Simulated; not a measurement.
Consider the ligand exchange at a B–F bond: `FBOCF` + CH₃NH₂ → `CNBOCF` + H–F.

Gas-phase electronic energies from the program, PBE0-D4/def2-TZVP geometries. CBS: MP2 limit from def2 TZ/QZ plus the TZ coupled-cluster correction, frozen cores. This one scheme is used for every species. DFT in def2-TZVPP. B3LYP here is the variant with VWN-RPA as its local correlation; programs differ in this. One conformer a species, not always the lowest.

CCSD(T)/CBS gives +19.2 kJ/mol.

(1) Another level gave +19.0 kJ/mol. Which?
A. PBE-D4/def2-TZVPP
B. HF/def2-TZVPP
C. r2SCAN-D4/def2-TZVPP
D. B3LYP/def2-TZVPP

Largest T1 diagnostic among the species: 0.013.

Answers

(1) A. PBE-D4 19.0, r2SCAN-D4 25.6, HF/def2-TZVPP 47.8, B3LYP 33.2 kJ/mol.

The D4 term adds −8.8 kJ/mol with B3LYP and −4.9 kJ/mol with PBE0; it sums over pairs of atoms, weighted by their polarisabilities, and B3LYP, whose exchange is more repulsive, gets the larger term. In def2-TZVPP, CCSD(T) changes the Hartree–Fock value by −25.1 kJ/mol (the triples alone add −3.4 kJ/mol) and MP2 changes it by −28.6 kJ/mol.

CCSD(T)/CBS has its own doubt, a few kJ/mol and more with outer-core shells, so smaller differences from it don't rank the levels.

Wall times of runs on species here (2 to 13 atoms): PBE-D4/def2-TZVPP single point (4 runs), 0.2 to 4.2 s each; CCSD(T)/def2-TZVPP single point (4 runs), 0.25 s to 3.1 min each. They ran on 2 to 4 threads of Arm Neoverse N1 or Intel Xeon 6975P-C (where recorded). Some hosts were shared, so the times are rough. The program was a development build.
